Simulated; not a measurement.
Values are calculated unless marked as measured or tabulated.
Species: Yb4+. Configuration: [Xe] 4f12. Level of theory: Dirac Kohn-Sham, LDA (Slater exchange, Perdew-Zunger correlation), spin-unpolarised, spherical densities, finite nucleus; open shells fill j = l - 1/2 first; Fermi nuclear charge, rms radius 5.3108 fm (a radial shooting solver on a logarithmic mesh with Libxc functionals).

Unscreened Slater integrals over Kohn-Sham orbitals (cm^-1). Large and small components are both included. Empty in this configuration: 5d3/2.

integral          value
F0(4f7/2,4f7/2)  289890
F2(4f7/2,4f7/2)  137710
F4(4f7/2,4f7/2)   86367
F6(4f7/2,4f7/2)   62124
F0(4f7/2,4f5/2)  292010
F2(4f7/2,4f5/2)  138780
F4(4f7/2,4f5/2)   87053
G2(4f7/2,4f5/2)  138350
G4(4f7/2,4f5/2)   86796
G6(4f7/2,4f5/2)   62441
F0(4f7/2,5p3/2)  174650
F2(4f7/2,5p3/2)   57532
G2(4f7/2,5p3/2)   27518
G4(4f7/2,5p3/2)   21740
F0(4f7/2,5p1/2)  184840
G4(4f7/2,5p1/2)   25739
F0(4f7/2,5d3/2)  138170
F2(4f7/2,5d3/2)   35541
G3(4f7/2,5d3/2)   13355
G5(4f7/2,5d3/2)   10254
F0(4f5/2,4f5/2)  294180
F2(4f5/2,4f5/2)  139890
F4(4f5/2,4f5/2)   87769
F0(4f5/2,5p3/2)  175100
F2(4f5/2,5p3/2)   56980
G2(4f5/2,5p3/2)   26742
G4(4f5/2,5p3/2)   21219
F0(4f5/2,5p1/2)  185370
G2(4f5/2,5p1/2)   32291
F0(4f5/2,5d3/2)  138410
F2(4f5/2,5d3/2)   35063
G1(4f5/2,5d3/2)   15471
G3(4f5/2,5d3/2)   12967
F0(5p3/2,5p3/2)  144140
F2(5p3/2,5p3/2)   78002
F0(5p3/2,5p1/2)  148890
G2(5p3/2,5p1/2)   79312
F0(5p3/2,5d3/2)  122670
F2(5p3/2,5d3/2)   61981
G1(5p3/2,5d3/2)   75237
G3(5p3/2,5d3/2)   46677
F0(5p1/2,5p1/2)  154330
F0(5p1/2,5d3/2)  125240
G1(5p1/2,5d3/2)   70450
F0(5d3/2,5d3/2)  109340
F2(5d3/2,5d3/2)   58109

Run time: the run behind this took 0.16 s of wall time on one thread of Arm Neoverse V2. The host was shared with other jobs.
